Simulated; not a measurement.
Si(amdMe)2 (C8H18N4Si), relaxed as a singlet with RKS PBE-D4/def2-SVP, starting from the GFN1-xTB geometry. Force threshold 0.03 eV/Å.

Start:

Cartesian coordinates in Å:
```
Si -0.175 -1.315 -0.351
N 0.756 -1.267 1.483
C 0.898 -1.910 2.778
C 1.714 -0.534 0.958
C 3.020 -0.171 1.595
N 1.349 -0.200 -0.276
C 2.183 0.611 -1.141
H 1.798 -2.533 2.820
H 0.026 -2.544 2.944
H 0.945 -1.165 3.578
H 3.805 -0.842 1.241
H 2.959 -0.249 2.679
H 3.299 0.849 1.332
H 1.674 0.724 -2.099
H 3.159 0.143 -1.310
H 2.339 1.605 -0.708
N -0.944 -0.151 -1.859
C -1.152 -0.020 -3.291
C -1.726 0.440 -0.982
C -2.860 1.375 -1.276
N -1.373 0.026 0.231
C -2.040 0.484 1.434
H -2.180 -0.273 -3.572
H -0.472 -0.704 -3.801
H -0.934 1.000 -3.623
H -3.805 0.828 -1.262
H -2.739 1.835 -2.256
H -2.909 2.160 -0.523
H -1.578 -0.009 2.290
H -3.108 0.241 1.417
H -1.927 1.567 1.551
```

**Question.** Estimate the energy that the relaxation releases and the steps that it takes.

**Answer.** 32.5 kJ/mol, in 8 steps; 23 s on 2 threads of AMD EPYC 7R13 on a shared host and a share (18 GiB) of an NVIDIA H100 80GB HBM3. The force fell under the threshold at step 6, but the optimiser went on. No frequencies were taken in this run, so the end may be a saddle point.

**Question.** Does the start keep its bonding and symmetry?

**Answer.** By distances, no bond broke or formed. The bond that changes most is Si1–N17, from 2.05 to 2.11 Å (atoms count from 1). Point group C2 at the start, C2 at the end, both within 0.05 Å.

**Question.** Predict the relaxed structure.

**Answer.** 
```xyz
31

Si   -0.154   -1.154   -0.307
N     0.769   -1.051    1.591
C     0.835   -1.771    2.834
C     1.807   -0.467    1.002
C     3.186   -0.288    1.570
N     1.463   -0.158   -0.263
C     2.275    0.535   -1.224
H     1.648   -2.534    2.876
H    -0.120   -2.312    2.992
H     0.974   -1.094    3.711
H     3.868   -1.082    1.195
H     3.179   -0.337    2.675
H     3.618    0.684    1.262
H     1.715    0.603   -2.176
H     3.244    0.023   -1.434
H     2.511    1.578   -0.909
N    -0.897    0.086   -1.847
C    -1.055    0.110   -3.276
C    -1.797    0.540   -0.983
C    -3.051    1.305   -1.300
N    -1.471    0.097    0.248
C    -2.152    0.403    1.474
H    -2.034   -0.288   -3.635
H    -0.266   -0.518   -3.739
H    -0.942    1.136   -3.700
H    -3.927    0.621   -1.330
H    -2.980    1.812   -2.280
H    -3.258    2.066   -0.523
H    -1.651   -0.136    2.300
H    -3.225    0.100    1.472
H    -2.113    1.489    1.724
```
Bond lengths: 8 × C–N 1.33 to 1.44 Å; 4 × N–Si 1.90 to 2.11 Å; 2 × C–C 1.50 Å; 18 × C–H 1.11 to 1.12 Å.
